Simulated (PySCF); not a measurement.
Match the calculated data to a structure.

All candidates are C5H8Si.

* 1H NMR: chemical shifts (computed TMS as zero) by class: 6.15 (1 H), 6.10 (1 H), 5.91 (1 H), 4.55 (2 H), 0.31 (3 H) ppm [GIAO PBE0/pcSseg-1]
* UV, strongest line: among the 8 lowest singlet transitions: S5 at 7.27 eV (171 nm, f = 0.736) [TDDFT CAM-B3LYP/def2-SVPD]
* NMR, other nuclei: isotropic shieldings of nuclei other than C and H, by class: 419 (1 Si) ppm [GIAO PBE0/pcSseg-1]
* Rotational structure: rotational constants A, B, C: 9.147, 1.009, 0.962 GHz [GFN2-xTB]
* Polarisability: 91.8 au [CAM-B3LYP/def2-SVPD]
* 13C NMR: chemical shifts (computed TMS as zero) by class: 138.3 (1 C), 125.0 (1 C), 114.1 (1 C), 99.6 (1 C), -4.5 (1 C) ppm [GIAO PBE0/pcSseg-1]
* Dipole: 0.75 D [CAM-B3LYP/def2-SVPD]
* Triplet: lowest triplet excitation (Tamm–Dancoff): 3.37 eV [TDA CAM-B3LYP/def2-SVPD]
* UV, first state: lowest singlet excitation: 5.16 eV (240 nm, f = 0.000) [TDDFT CAM-B3LYP/def2-SVPD]

Gas-phase values; electronic properties from PySCF, density fitting. Levels stand in brackets. Isolated species at its GFN2-xTB geometry, gas phase. Each NMR value is the plain mean over a class of atoms that symmetry, rotation or inversion makes alike.

Task: Which candidate is it?
A. `[SiH3]CC=C1C=C1`
B. `C#C[C@]1(C)C[SiH2]1`
C. `C=CC#C[SiH2]C`

Result: C. It is `C=CC#C[SiH2]C`. Numbering: `[CH2:1]=[CH:2][C:3]#[C:4][SiH2:5][CH3:6]`. Its formula, C5H8Si, gives 3 degrees of unsaturation: 0 rings and 3 π bonds in the structure found. 5 carbons fall into 5 classes; from least to most shielded: terminal =CH2 carbon [C1] (138.3 ppm), alkene CH carbon [C2] (125.0 ppm), alkyne carbon [C3] (114.1 ppm), alkyne carbon [C4] (99.6 ppm), Si-methyl carbon [C6] (-4.5 ppm). Hydrogen classes from least to most shielded: 1 H on a terminal =CH2 carbon, C1 (6.15 ppm), 1 H on an alkene CH carbon, C2 (6.10 ppm), 1 H on a terminal =CH2 carbon, C1 (5.91 ppm), 2 H on an SiH2 silicon, Si5 (4.55 ppm), 3 H on an Si-methyl carbon, C6 (0.31 ppm). The other shieldings belong to: 419 ppm, SiH2 silicon [Si5]. The optimised geometry has point group C1 and is an asymmetric top.

The others, at the same levels:
- `[SiH3]CC=C1C=C1` fails: its computed lowest singlet excitation is 4.30 eV (289 nm, f = 0.013) (against 5.16 eV), strongest line among the 8 lowest singlet transitions is S6 at 6.51 eV (191 nm, f = 0.501) (against S5 at 7.27 eV) and static isotropic polarisability is 86.7 au (against 91.8 au).
- `C#C[C@]1(C)C[SiH2]1` fails: its computed 13C shifts are 95.4 (1 C), 71.3 (1 C), 25.7 (1 C), 13.6 (1 C), 6.7 (1 C) ppm, 1H shifts are 2.97 (1 H), 2.79 (1 H), 1.46 (3 H), 1.43 (1 H), 1.08 (1 H), 0.68 (1 H) ppm and rotational constant A is 4.214 GHz (against 9.147 GHz).

Each candidate is one conformer, not necessarily the lowest. Dipoles, sizes and rotational constants follow the conformer. The torsions of the flexible species, by atom-mapped SMILES:
- `[SiH3:1][CH2:2][CH:3]=[C:4]1[CH:5]=[CH:6]1`: Si1–C2–C3–C4 112°

Wall-clock times with 14 atoms in the input: PBE0/pcSseg-1 NMR shielding (2 runs), 22 to 61 s each; TDDFT CAM-B3LYP/def2-SVPD (2 runs), 30 to 73 s each. They ran on one thread of Arm Neoverse V1 or Intel Xeon at 2.5 GHz (where recorded). This isn't a like-for-like benchmark. Some hosts were shared, so the times are rough.
